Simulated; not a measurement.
The gradient vanishes at this geometry of C5H11Si (point group Cs).

```xyz
17

C      0.1423     2.4841    -1.1757
C      0.7031     1.6839    -0.3028
Si     0.0691    -0.0650     0.0902
C     -0.3502    -0.1417     1.9287
C     -1.4566    -0.4357    -0.9488
C      1.4474    -1.2940    -0.2996
H     -0.7122     2.4460    -1.8515
H      1.5963     2.0176     0.2506
H     -0.6878    -1.1508     2.2113
H     -1.1507     0.5682     2.1827
H      0.5260     0.1038     2.5473
H     -2.2678     0.2770    -0.7398
H     -1.2314    -0.3898    -2.0244
H     -1.8337    -1.4459    -0.7286
H      2.3558    -1.0701     0.2793
H      1.1372    -2.3212    -0.0527
H      1.7132    -1.2663    -1.3664
```
Charge 0, spin multiplicity 2.

Is this stationary point a minimum or a saddle point for PBE/def2-TZVP, unrestricted? Give the evidence from the Hessian.

Minimum. Modes (cm⁻¹): 64, 144, 150, 162, 164, 170, 194, 218, 220, 313, 559, 562 (the lowest ones). At this point <S²> = 0.76.
